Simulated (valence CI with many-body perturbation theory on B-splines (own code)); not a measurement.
The numbers below are computed, except where a source is named.
Ladder of approximations for No LXIV

Method: valence CI with perturbative core correlation (CI+MBPT): three valence electrons over a frozen Dirac-Fock core [Kr], radial functions for each j: 9 s, 9 p, 10 d, 8 f, 5 g, 3 h, 1 i, with the one-electron correlation potential Σ1 (screened to all orders), the two-electron term Σ2, the three-electron term Σ3, Breit, model QED; selected single and double excitations, second order for the rest (own B-spline code, finite nucleus).

No measured spectrum was set against this ion. As an estimate, large intervals hold to a few tenths of a per cent, small ones and those within an open d or f shell to about a per cent. The list stops below the first excitations out of the core. Only levels of the ground parity were solved; by the run's estimate the other parity begins above the list, which can be wrong where configurations are misplaced.

Each rung adds one term. CI alone is the Dirac-Coulomb CI over the frozen core; QED comes last and gives the full result, which names the levels. Energies are above (4d3/2^3) J=3/2 on the same rung, in cm⁻¹.

Levels are named by their leading jj configuration (3d3/2^4 stands for four electrons in 3d with j = 3/2), which in mixed levels can hold well under half, so a name can repeat and another be missing. Letters in brackets count levels of one name in rising energy.

```csv
Level,CI alone,+ Σ1,+ Σ2,+ Σ3,+ Breit,Full
(4d3/2^2 4d5/2) J=5/2 [a],771110,772983,774275,774336,761303,763116
(4d3/2^2 4d5/2) J=3/2,797063,798931,799459,799968,787702,789510
(4d3/2^2 4d5/2) J=9/2,829145,831038,829134,829145,812412,814224
(4d3/2^2 4d5/2) J=7/2,830472,832365,831250,831008,815533,817352
(4d3/2^2 4d5/2) J=1/2,826311,828181,828212,828724,815960,817770
(4d3/2^2 4d5/2) J=5/2 [b],949672,951563,949624,949168,936591,938418
(4d3/2 4d5/2^2) J=7/2 [a],1585370,1589110,1591520,1591600,1565180,1568810
(4d3/2 4d5/2^2) J=9/2,1616580,1620330,1621170,1621290,1592690,1596330
(4d3/2 4d5/2^2) J=3/2,1631330,1635060,1637950,1637790,1613250,1616870
(4d3/2 4d5/2^2) J=1/2,1647760,1651500,1653630,1653990,1628890,1632520
(4d3/2 4d5/2^2) J=5/2 [a],1650400,1654140,1654850,1654460,1629200,1632820
(4d3/2 4d5/2^2) J=11/2,1667490,1671260,1669590,1669550,1638930,1642560
(4d3/2 4d5/2^2) J=7/2 [b],1705120,1708880,1707720,1707360,1679840,1683470
(4d3/2 4d5/2^2) J=5/2 [b],1706180,1709940,1709590,1709020,1682820,1686450
```

(1) How does the ionisation energy move along the ladder, and which term matters most?

## Answers

(1) CI alone 4320.6, + Σ1 4323.9, + Σ2 4326.0, + Σ3 4325.9, + Breit 4321.4, + QED 4321.7 eV. The largest step is Breit, -4.5 eV. NIST lists 4320 ± 19 eV (theoretical).

Time and hardware: the run behind this took 59 s (wall time) on one thread of Arm Neoverse V1. The host was shared, so the time is rough.
